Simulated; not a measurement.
Problem. Neutral flerovium, configuration [Rn] 5f14 6d10 7s2 7p2 (a chosen configuration; the ground configuration is not known). Method: scalar-relativistic Kohn-Sham, LDA (Slater exchange, VWN5 correlation), spin-unpolarised, spherical densities, point nucleus; computed with a radial shooting solver on a logarithmic mesh with Libxc functionals. Some entries of the table are withheld. Estimate them.

orbital  occ.  eigenvalue (eV)  <1/r> (bohr^-1)  <r^2> (bohr^2)
1s          2        -203760.3            203.3       0.0001293
2s          2              (1)            47.69        0.001879
2p          6        -30715.75            32.15        0.002036
3s          2        -11268.97            16.75         0.01234
3p          6        -8303.456            12.59         0.01527
3d         10        -6637.545            11.29         0.01311
4s          2        -3249.000            7.268         0.05518
4p          6        -2293.737            5.736         0.07170
4d         10        -1660.923            5.119             (2)
4f         14        -1081.890            4.753         0.06962
5s          2        -861.1176            3.443          0.2111
5p          6        -541.7372            2.752          0.2899
5d         10        -309.5150            2.352          0.3705
6s          2        -165.3736            1.578          0.8556
5f         14         -98.3334            1.925          0.5247
6p          6         -77.6761            1.197           1.365
6d         10         -17.2569           0.8385           2.754
7s          2         -16.0479              (3)           5.201
7p          2          -3.4364           0.3517           14.84

Solution. 
(1) 2s eigenvalue (eV): -41894.08
(2) 4d <r^2> (bohr^2): 0.07742
(3) 7s <1/r> (bohr^-1): 0.5973

Time and hardware: the run behind this needed 0.3 s on one thread (processor not recorded).
